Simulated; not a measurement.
Reactions of `BNC(C)O`.

Calculated with an electronic-structure code (gas phase, PBE0-D4/def2-TZVP geometries, no zero-point term in ΔE). CCSD(T)/CBS is the MP2 limit (def2-TZVPP, def2-QZVPP) plus CCSD(T) − MP2 in def2-TZVPP, frozen cores. This one scheme is used for every species. DFT in def2-TZVPP. B3LYP here is the variant with VWN-RPA as its local correlation; programs differ in this. For Ge, Se outer-core shells are correlated without core-valence functions, which leaves a few kJ/mol of doubt a bond. Scalar relativity is left out up to krypton. Each species was taken in one conformer, which may not be the lowest. Close contacts that the SMILES don't draw, and that count in the energies: Cl···B 2.09 Å in `BC(C)(C)Cl`.

```csv
reaction,CCSD(T)/CBS(def2) (eV)
`BNC(C)O` + `C[SiH](F)P` → `BP[SiH](C)F` + `CC(N)O`,?
`BNC(C)O` + `CNBN` → `BNBNC` + `CC(N)O`,0.33
`BNC(C)O` + `C[Si](N)(O)F` → `BN[Si](C)(O)F` + `CC(N)O`,?
`BNC(C)O` + `[CH3][GeH2][SH]` → `C[S][GeH2][CH3]` + `BNCO`,?
`BNC(C)O` + `O[SiH2]S` → `BO[SiH2]S` + `CC(N)O`,0.21
`BNC(C)O` + `CC(C)Cl` → `BC(C)(C)Cl` + `CC(N)O`,1.43
`BNC(C)O` + H₂ → `CCO` + `BN`,-0.48
`BNC(C)O` + `O[SiH2]S[SiH3]` → `BO[SiH2]S[SiH3]` + `CC(N)O`,0.19
`BNC(C)O` + `B[SeH]` → `B[Se]C(C)O` + `BN`,-0.04
```

Question: Fill in the missing values. (An estimate is asked.)

Answer: The calculation gave: `BNC(C)O` + `C[SiH](F)P` → `BP[SiH](C)F` + `CC(N)O`: +1.11 eV; `BNC(C)O` + `C[Si](N)(O)F` → `BN[Si](C)(O)F` + `CC(N)O`: +0.18 eV; `BNC(C)O` + `[CH3][GeH2][SH]` → `C[S][GeH2][CH3]` + `BNCO`: +0.34 eV.

Largest T1 diagnostic: 0.015, for `BP[SiH](C)F`.

Wall times of runs on species here (2 to 13 atoms): PBE0-D4/def2-TZVPP single point (22 runs), 0.05 to 6 s each on 2 to 4 threads, plus one NVIDIA H100 GPU for one of the runs; PBE0-D4/def2-TZVP vibrational analysis (16 runs), 0.15 s to 3.4 min each on 2 to 4 threads. They ran on various AMD EPYC, Arm Neoverse and Intel Xeon processors (where recorded). Some hosts and some GPUs were shared, and the program was a development build.
